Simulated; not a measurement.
U3+, 89 electrons, occupied as [Rn] 5f3. Calculated with a radial shooting solver on a logarithmic mesh with Libxc functionals: scalar-relativistic Kohn-Sham, LDA (Slater exchange, Perdew-Wang correlation), spin-polarised, spherical densities, finite nucleus; open shells are filled with parallel spins first (spin-orbit coupling, left out, can overturn this in heavy ions); Fermi nuclear charge, rms radius 5.8571 fm.

Local quantities along the radius. ELF = 1/(1 + alpha^2) is the electron localisation function; alpha = (tau - tau_W)/tau_unif compares the Pauli kinetic energy density with that of the uniform gas (summed over spins); 4 pi r^2 rho is in e/bohr; s = |grad rho|/(2 (3 pi^2)^(1/3) rho^(4/3)) is the reduced gradient. tau is taken from the large components.

r (bohr),ELF,alpha,4 pi r^2 rho,s
0.0005447,1.000,0.01719,9.636,1.292
0.0007383,1.000,0.01879,14.67,1.089
0.001001,1.000,0.02110,21.99,0.9329
0.001356,0.999,0.02454,32.36,0.8161
0.001853,0.999,0.03001,46.88,0.7313
0.002511,0.999,0.03868,65.08,0.6783
0.003403,0.997,0.05367,86.44,0.6519
0.004611,0.993,0.08179,108.3,0.6508
0.00625,0.981,0.1400,125.7,0.6743
0.00847,0.931,0.2731,132.8,0.7167
0.01148,0.743,0.5876,127.6,0.7463
0.01556,0.428,1.155,117.8,0.6669
0.02125,0.349,1.366,122.4,0.4193
0.02881,0.567,0.8736,151.0,0.2818
0.03904,0.741,0.5915,179.1,0.3476
0.05291,0.628,0.7703,168.9,0.4646
0.0717,0.358,1.340,143.5,0.3774
0.09718,0.531,0.9390,160.9,0.2028
0.1317,0.702,0.6516,168.5,0.3461
0.1785,0.381,1.275,117.9,0.4400
0.2439,0.476,1.049,114.4,0.1539
0.3305,0.716,0.6305,117.7,0.3320
0.4479,0.420,1.174,63.88,0.5528
0.607,0.437,1.135,40.54,0.3204
0.8227,0.631,0.7641,31.45,0.4560
1.115,0.391,1.248,16.88,0.5704
1.511,0.533,0.9358,10.17,0.5473
2.048,0.619,0.7846,4.916,0.9442
2.798,0.247,1.744,1.098,2.145
3.792,0.012,9.212,0.09806,6.099
5.139,0.000,108.3,0.002985,23.14

On this mesh the ELF has minima near r = 0.018, 0.072, 0.21, 0.52, 1.1 bohr, which separate the shells, and maxima near 0.039 (0.74), 0.13 (0.70), 0.33 (0.72), 0.82 (0.63), 1.8 (0.63).

Timing: the calculation behind this took 0.46 s (wall time) on one thread (processor not recorded).
